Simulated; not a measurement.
Consider the difluorocarbene loss: `FC(F)(F)CBr` → `FCBr` + `F[C]F`.

Computed with an electronic-structure code on PBE0-D4/def2-TZVP structures; ΔE is electronic, products minus reactants. CBS: MP2 limit from def2 TZ/QZ plus the TZ coupled-cluster correction, frozen cores. This one scheme is used for every species. Functionals use def2-TZVPP. For Br outer-core shells are correlated without core-valence functions, which leaves a few kJ/mol of doubt a bond. Scalar relativity is left out up to krypton.

(1) Is it downhill or uphill in electronic energy at CCSD(T)/CBS, and by how much? (Best estimate.)

(2) What do these levels give: r2SCAN-D4, r2SCANh-D4, BHLYP-D4, CAM-B3LYP-D4, ωB97M-V, B2PLYP, BHLYP, RPA@PBE/def2-TZVPP, CCSD/def2-TZVPP, CCSD(T)/def2-TZVPP, HF/CBS(def2), CCSD/CBS(def2)? (An estimate is asked.)

(3) What do rigid-rotor, harmonic-oscillator terms from PBE0-D4/def2-TZVP frequencies (298.15 K, 1 bar) make of the CCSD(T)/CBS value? (An estimate is asked.)

Largest T1 diagnostic among the species: 0.017.

Answers

(1) The program gave: Uphill: ΔE = +310.3 kJ/mol.

(2) Computed: r2SCAN-D4 323.1, r2SCANh-D4 328.1, BHLYP-D4 316.9, CAM-B3LYP-D4 312.7, ωB97M-V 306.3, B2PLYP 299.6, BHLYP 307.7, RPA@PBE/def2-TZVPP 284.1, CCSD/def2-TZVPP 307.1, CCSD(T)/def2-TZVPP 306.4, HF/CBS(def2) 279.3, CCSD/CBS(def2) 311.0 kJ/mol.

(3) The calculation gave: ΔZPE = -15.2 kJ/mol, ΔH = +299.3 kJ/mol, ΔS = 180 J/(mol·K), ΔG = +245.7 kJ/mol.

From r2SCAN to r2SCAN0 (25 % exact exchange), in def2-TZVPP and without D4, ΔE moves by +11.7 kJ/mol. Leaving LDA and LC-ωPBE aside and taking each functional with its dispersion term where it has one, the values, not all of them listed here, spread over 58.0 kJ/mol, from BLYP-D4 to r2SCAN0-D4. LDA lies +66.9 kJ/mol from PBE without D4. At CCSD(T), def2-SVP lies +14.6 kJ/mol from the extrapolated value and def2-TZVPP −3.9 kJ/mol.

Wall-clock times of runs on species here (3 to 8 atoms): BLYP-D4/def2-TZVPP single point (3 runs), 0.61 to 3.1 s each; PBE0-D4/def2-TZVPP single point (3 runs), 0.77 to 4.2 s each; r2SCAN-D4/def2-TZVPP single point (3 runs), 1.1 to 4.8 s each; r2SCAN0-D4/def2-TZVPP single point (3 runs), 1.1 to 6.5 s each; wB97M-V/def2-TZVPP single point (3 runs), 1.7 to 12 s each; PBE0-D4/def2-TZVP vibrational analysis (3 runs), 4.8 s to 3 min each. They ran on 2 to 4 threads of AMD EPYC 7R13 or Intel Xeon at 2.7 GHz (where recorded). Some hosts were shared, and the program was a development build.
